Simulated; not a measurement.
Total energies of MgMe(SMe) (C2H6MgS) from the program at r2SCAN-D4/def2-TZVP, gas phase (1 Eh = 27.2114 eV = 2625.5 kJ/mol). The reference geometry is relaxed at PBE-D4/def2-SVP.

```tsv
state	geometry	energy (Eh)
charge 0 singlet	reference	-678.05512
charge 1 doublet	reference	-677.75085
free Mg atom (singlet)	–	-200.03322
free C atom (triplet)	–	-37.83292
free H atom (doublet)	–	-0.49993
free S atom (triplet)	–	-398.08366
```

Problem. Work out the vertical ionisation energy to the doublet.

Solution. E(charge 1 doublet) − E(charge 0 singlet) = -677.75085 − (-678.05512) = 0.30427 Eh = 8.28 eV. For comparison, −ε of the highest occupied level is 5.40 eV at this level, 2.88 eV less.

Problem. What is the binding energy per atom against free atoms?

Solution. Atoms: 1 × (-200.03322) + 2 × (-37.83292) + 6 × (-0.49993) + 1 × (-398.08366) = -676.78230 Eh. Binding: -676.78230 − (-678.05512) = 1.27282 Eh = 34.64 eV, or 3.46 eV for each of 10 atoms (no zero-point energy, no counterpoise term).

Of two timed runs behind this (r2SCAN-D4/def2-TZVP single point; inputs of 10 atoms), the shorter took 8.6 s of wall time and the longer 10 s, on 4 threads of Intel Xeon at 2.5 GHz. The hosts were shared with other jobs. The program was a development build.
